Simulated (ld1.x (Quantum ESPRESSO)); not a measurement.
**PBE RRKJ dataset for Mo, scalar-relativistic all-electron reference.**

The input file (ld1.x (Quantum ESPRESSO) 7.5):

```
&input
   title='Mo', zed=42., rel=1, dft='PBE', iswitch=3,
   config='[Kr] 4d5 5s1 5p0',
   nld=3, rlderiv=1.90, eminld=-7.0, emaxld=5.0, deld=0.02
 /
 &inputp
   pseudotype=2, tm=.false., rho0=0.001, lloc=-1, rcloc=1.40,
   nlcc=.false.,
   file_pseudopw='Mo.UPF', file_wfcaegen='ae.wfc', file_wfcncgen='nc.wfc', file_beta='beta', file_chi='chi'
 /
3
4S  1  0   2.00   0.00  1.55  1.55  0.0
4P  2  1   6.00   0.00  1.75  1.75  0.0
4D  3  2   5.00   0.00  1.60  1.60  0.0
 &test
   configts(1)='4s2 4p6 4d5 5s1 5p0'
 /
```

Command:

```bash
ld1.x < Mo.in > Mo.out
```

The program printed (shortened: banner, matrices, multipoles, cross overlaps and the repeated all-electron block are left out):

```
Program LD1 v.7.5
     --------------------------- All-electron run ----------------------------

     Mo
     scalar relativistic calculation

     atomic number is 42.00
     dft =PBE   lsd =0 sic =0 latt =0  beta=0.20 tr2=1.0E-14
     Exchange-correlation= PBE
                           (   1   4   3   4   0   0   0)
     mesh =1229 r(mesh) = 100.71859 a.u. xmin = -7.00 dx = 0.01250
     1 Ry =  13.60569312 eV, c = 137.03599908

     n l     nl                  e(Ry)          e(Ha)          e(eV)
     1 0     1S 1( 2.00)     -1456.9408      -728.4704    -19822.6900
     2 0     2S 1( 2.00)      -205.7692      -102.8846     -2799.6323
     2 1     2P 1( 6.00)      -183.9502       -91.9751     -2502.7696
     3 0     3S 1( 2.00)       -35.0245       -17.5123      -476.5332
     3 1     3P 1( 6.00)       -27.8740       -13.9370      -379.2445
     4 0     4S 1( 2.00)        -4.7294        -2.3647       -64.3466
     4 1     4P 1( 6.00)        -2.8286        -1.4143       -38.4852
     3 2     3D 1(10.00)       -16.2417        -8.1208      -220.9794
     4 2     4D 1( 5.00)        -0.2758        -0.1379        -3.7528
     5 0     5S 1( 1.00)        -0.3003        -0.1502        -4.0863
     5 1     5P 1( 0.00)        -0.0767        -0.0383        -1.0434

     final scf error:  3.0E-18 reached in  30 iterations

     Etot =   -8097.243804 Ry,   -4048.621902 Ha, -110168.614337 eV

     Ekin =    8348.961097 Ry,    4174.480548 Ha,  113593.402581 eV
     Encl =  -19514.479581 Ry,   -9757.239791 Ha, -265508.020635 eV
     Eh   =    3315.195666 Ry,    1657.597833 Ha,   45105.534870 eV
     Exc  =    -246.920985 Ry,    -123.460493 Ha,   -3359.531153 eV

     normalization and overlap integrals

     s(1S/1S) =  1.000000  <r> =   0.0352  <r2> =    0.0017  r(max) =   0.0229
     s(2S/2S) =  1.000000  <r> =   0.1537  <r2> =    0.0279  r(max) =   0.1303
     s(2P/2P) =  1.000000  <r> =   0.1340  <r2> =    0.0219  r(max) =   0.1041
     s(3S/3S) =  1.000000  <r> =   0.4289  <r2> =    0.2107  r(max) =   0.3819
     s(3P/3P) =  1.000000  <r> =   0.4306  <r2> =    0.2158  r(max) =   0.3771
     s(4S/4S) =  1.000000  <r> =   1.1075  <r2> =    1.3914  r(max) =   0.9874
     s(4P/4P) =  1.000000  <r> =   1.2378  <r2> =    1.7597  r(max) =   1.0777
     s(3D/3D) =  1.000000  <r> =   0.4153  <r2> =    0.2074  r(max) =   0.3246
     s(4D/4D) =  1.000000  <r> =   1.9997  <r2> =    5.0758  r(max) =   1.3838
     s(5S/5S) =  1.000000  <r> =   3.5954  <r2> =   14.9208  r(max) =   2.9295
     s(5P/5P) =  1.000000  <r> =   5.3883  <r2> =   34.4647  r(max) =   4.1055

     ------------------------ End of All-electron run ------------------------

     --------------------- Generating NC pseudopotential ---------------------

      Generating local potential from pseudized AE potential:
      Matching radius rcloc =   1.4000

      Local pseudo, rcloc= 1.401 Estimated cut-off energy=    12.76 Ry

      Wfc   4S  rcut= 1.549  Estimated cut-off energy=       22.00 Ry
      Using 4 Bessel functions for this wfc, rho(0) = 0.001
      This function has    0 nodes for 0 < r <    1.549

      Wfc   4P  rcut= 1.755  Estimated cut-off energy=       59.18 Ry
      This function has    0 nodes for 0 < r <    1.755

      Wfc   4D  rcut= 1.588  Estimated cut-off energy=       91.62 Ry
      This function has    0 nodes for 0 < r <    1.588

     ------------------- End of pseudopotential generation -------------------

     Computing logarithmic derivative in   1.90332
     Computing logarithmic derivative in   1.90332
     Computing the partial wave expansion
     R is outside the sphere for l=    0 j= 0.00
     R is outside the sphere for l=    1 j= 0.00
     R is outside the sphere for l=    2 j= 0.00

     ---------------------- Testing the pseudopotential ----------------------

     Mo
     scalar relativistic calculation

     atomic number is 42.00   valence charge is 14.00
     dft =PBE   lsd =0 sic =0 latt =0  beta=0.20 tr2=1.0E-14
     mesh =1229 r(mesh) = 100.71859 xmin = -7.00 dx = 0.01250

     n l     nl             e AE (Ry)        e PS (Ry)    De AE-PS (Ry)
     1 0     4S   1( 2.00)       -4.72938       -4.72938       -0.00000
     2 1     4P   1( 6.00)       -2.82861       -2.82861        0.00000
     3 2     4D   1( 5.00)       -0.27582       -0.27582       -0.00000
     2 0     5S   1( 1.00)       -0.30034       -0.30589        0.00556  !
     3 1     5P   1( 0.00)       -0.07669       -0.07821        0.00152

     eps = 8.7E-15  iter = 48

     Etot =   -8097.243804 Ry,   -4048.621902 Ha, -110168.614337 eV
     Etotps =  -135.940890 Ry,     -67.970445 Ha,   -1849.570031 eV

     Ekin =      45.191099 Ry,      22.595550 Ha,     614.856230 eV
     Encl =    -293.426085 Ry,    -146.713042 Ha,   -3992.265262 eV
     Ehrt =     112.412089 Ry,      56.206045 Ha,    1529.444389 eV
     Ecxc =     -15.319031 Ry,      -7.659516 Ha,    -208.426039 eV
     Epseu=      15.201038 Ry,       7.600519 Ha,     206.820651 eV

     ---------------------- End of pseudopotential test ----------------------
```

Generation and configuration tests took about 3.8 s on one core of a shared server CPU.
